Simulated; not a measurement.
Values are calculated unless marked as measured or tabulated.
Db+, 104 electrons, occupied as [Rn] 5f14 6d2 7s1 7p1 (not the ground configuration).

Code: a radial shooting solver on a logarithmic mesh with Libxc functionals. Model: Dirac Kohn-Sham, PBEsol, spin-unpolarised, spherical densities, point nucleus; open shells fill j = l - 1/2 first.

Energy parts (hartree):
total: -39783.4264
kinetic: 53884.9171
electron-nucleus: -107505.6092
Hartree: 14446.2113
exchange-correlation: -608.9457

Orbitals (lengths in bohr, moments of r in powers of bohr; r(max) is where P^2 peaks; r(90%) holds 90 % of the orbital's charge):
orbital  occ.  eigenvalue (hartree)  r(90%)   <1/r>    r(max)  small-component weight
1s1/2       2             -5945.082  0.0208   161.9  0.006167                1.76e-01
2s1/2       2             -1171.610  0.0727   42.30   0.03896                4.28e-02
2p1/2       2             -1133.191  0.0621   42.03   0.02652                4.29e-02
2p3/2       4             -854.2792  0.0784   26.61   0.03735                3.38e-02
3s1/2       2             -307.9387   0.177   15.01    0.1113                1.49e-02
3p1/2       2             -290.7357   0.169   14.85    0.1021                1.49e-02
3p3/2       4             -224.2730   0.199   10.74    0.1233                1.22e-02
3d3/2       4             -199.0206   0.177   10.65   0.09370                1.21e-02
3d5/2       6             -186.8300   0.185   9.959   0.09904                1.15e-02
4s1/2       2             -84.65109   0.368   6.407    0.2465                5.68e-03
4p1/2       2             -76.66685   0.367   6.273    0.2416                5.57e-03
4p3/2       4             -58.22958   0.424   4.870    0.2810                4.54e-03
4d3/2       4             -46.20210   0.423   4.702    0.2672                4.31e-03
4d5/2       6             -43.04732   0.438   4.458    0.2778                4.09e-03
4f5/2       6             -27.20171   0.425   4.232    0.2295                3.74e-03
4f7/2       8             -26.30071   0.433   4.141    0.2340                3.65e-03
5s1/2       2             -20.55366   0.726   2.930    0.4964                2.05e-03
5p1/2       2             -17.17840   0.750   2.808    0.5047                1.94e-03
5p3/2       4             -12.18386   0.869   2.264    0.5815                1.53e-03
5d3/2       4              -7.39103   0.956   2.049    0.6090                1.30e-03
5d5/2       6              -6.66651   0.996   1.948    0.6321                1.21e-03
5f5/2       6              -1.25865    1.38   1.485    0.7163                7.46e-04
5f7/2       8              -1.13613    1.43   1.441    0.7315                7.10e-04
6s1/2       2              -3.42508    1.57   1.235     1.022                5.26e-04
6p1/2       2              -2.36092    1.75   1.109     1.095                4.34e-04
6p3/2       4              -1.52020    2.14  0.8744     1.309                2.91e-04
6d3/2       2              -0.44517    3.36  0.5873     1.720                1.28e-04
6d5/2       0              -0.39482    3.61  0.5451     1.833                1.10e-04
7s1/2       1              -0.51333    4.15  0.4391     2.531                7.47e-05
7p1/2       1              -0.32041    5.13  0.3561     3.039                4.86e-05
7p3/2       0              -0.24152    6.17  0.2926     3.689                3.44e-05

The highest occupied level is 7p1/2 at -8.719 eV. The configuration is held as typed, so some empty levels lie below it. Summed over all electrons, <r^2> = 75.37 bohr^2, which gives a Langevin (diamagnetic) susceptibility term of -59.7 x 10^-6 cm^3/mol. The density falls to 0.001 e/bohr^3 at r = 4.68 bohr.

Cost: the run behind this took 0.34 s on one thread (processor not recorded).
